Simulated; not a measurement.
The numbers below are computed, except where a source is named.
Species: neutral palladium. Configuration: [Ar] 3d10 4s2 4p4 4d10 5p2 (not the ground configuration). Code: a radial shooting solver on a logarithmic mesh with Libxc functionals. Model: scalar-relativistic Kohn-Sham, LDA (Slater exchange, Perdew-Wang correlation), spin-unpolarised, spherical densities, point nucleus.

Normalised radial functions P(r) = r R(r), r in bohr:

```
   r/bohr * 3d, o 5s (the largest magnitude, 1.69, reaches the edge; | marks zero, & curves that meet)
 0.005649                             *o
 0.007595                             *o
  0.01021                             *o
  0.01384                             *o
  0.01861                             *o
  0.02502                             *o
   0.0339                             o*
  0.04558                             o *
  0.06129                            o|   *
  0.08306                           o |      *
   0.1117                           o |           *
   0.1513                             o                 *
   0.2035                             | o                     *
   0.2736                             |  o                       *
   0.3708                             | o                      *
   0.4985                           o |                 *
   0.6702                        o    |         *
   0.9083                         o   |  *
    1.221                             |*o
    1.642                             *       o
    2.225                             *          o
    2.992                             *         o
    4.054                             *     o
    5.451                             *  o
    7.329                             *o
    9.932                             &
    13.35                             &
```

3d: eigenvalue -341.45 eV, 0 radial nodes, <r> = 0.358 bohr, 90 % of the charge inside 0.567 bohr. 5s (empty): eigenvalue -7.909 eV, 4 radial nodes at r = 0.0401, 0.160, 0.438, 1.13 bohr, <r> = 2.82 bohr, 90 % of the charge inside 4.22 bohr.

Timing: the run behind this took 0.13 s on one thread (processor not recorded).
